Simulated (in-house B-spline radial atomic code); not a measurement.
RPA and G0W0 for Hs IX (Hs8+), [Rn] 5f14, as one setting changes: the share of exact exchange in the PBE hybrid start. A dash marks a level of low quasi-particle weight. Computed with a B-spline radial code for spherical atoms: all electrons, scalar-relativistic (spin-free one-electron X2C), finite nucleus, each spin shell either full or empty, empty states to l = 9 with an (l + 1/2)⁻⁴ tail; G0W0 by contour deformation at full frequency.

Without the two-electron picture change, the correlation of inner shells comes somewhat too large for so heavy an element.

| share of exact exchange in the PBE hybrid start | mean-field level (eV) | G0W0 level (eV) | RPA correlation (Eh) |
| --- | --- | --- | --- |
| 0 | -147.42 | 5f -159.96 | -9.9601 |
| 0.1 | -148.92 | 5f -159.97 | -9.9046 |
| 0.2 | -150.42 | 5f -159.98 | -9.8502 |
| 0.3 | -151.93 | 5f -159.98 | -9.7968 |
| 0.4 | -153.33 | 6p -159.41 | -9.7445 |
| 0.5 | -154.41 | 6p -159.38 | -9.6932 |
| 0.6 | -155.48 | 6p -159.35 | -9.6428 |
| 0.7 | -156.56 | 6p -159.32 | -9.5933 |
| 0.8 | ? | ? | ? |
| 0.9 | ? | ? | ? |
| 1 | -159.79 | 6p -159.22 | -9.4501 |

(1) What belongs in the row for 0.9?

(2) What belongs in the row for 0.8?

(3) At what share of exact exchange does G0W0 leave the highest level unchanged?

Results:

(1) mean-field level (eV): -158.71; G0W0 level (eV): 6p -159.26; RPA correlation (Eh): -9.497.

(2) mean-field level (eV): -157.63; G0W0 level (eV): 6p -159.29; RPA correlation (Eh): -9.5447.

(3) Near 0.95, where the shift changes sign (-0.543 eV at 0.9, +0.569 eV at 1).

Timing: 7 timed runs behind this took 8.5 to 9.3 s of wall time each (median 8.8 s), on one thread (processor not recorded).
